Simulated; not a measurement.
Consider the cleavage of the B–Al bond: `N[BH][Al]([Cl])[Cl]` + `OCF` → `NBOCF` + `[Cl][AlH][Cl]`.

Computed with an electronic-structure code on PBE0-D4/def2-TZVP structures; ΔE is electronic, products minus reactants. CBS: MP2 limit from def2 TZ/QZ plus the TZ coupled-cluster correction, frozen cores. This one scheme is used for every species. Functionals use def2-TZVPP. One conformer a species, not always the lowest.

CCSD(T)/CBS gives -125.0 kJ/mol.

Problem. Another level gave -128.7 kJ/mol. Which?
A. PBE0/def2-TZVPP
B. HF/def2-TZVPP
C. PBE/def2-TZVPP
D. CCSD/def2-TZVPP

Solution. D. CCSD/def2-TZVPP -128.7, PBE -111.9, HF/def2-TZVPP -149.3, PBE0 -118.7 kJ/mol.

Largest T1 diagnostic among the species: 0.012.

From PBE to PBE0 (25 % exact exchange), in def2-TZVPP and without D4, ΔE moves by −6.8 kJ/mol. In def2-TZVPP, CCSD(T) changes the Hartree–Fock value by +23.9 kJ/mol (the triples alone add +3.2 kJ/mol) and MP2 changes it by +18.8 kJ/mol.

CCSD(T)/CBS has its own doubt, a few kJ/mol and more with outer-core shells, so smaller differences from it don't rank the levels.

Wall times of runs on species here (4 to 10 atoms): PBE0-D4/def2-TZVPP single point (4 runs), 0.9 to 4.8 s each; CCSD(T)/def2-TZVPP single point (4 runs), 2.4 s to 2.2 min each. They ran on 2 to 4 threads of Arm Neoverse V2 (where recorded). Some hosts were shared with other jobs. The program was a development build.
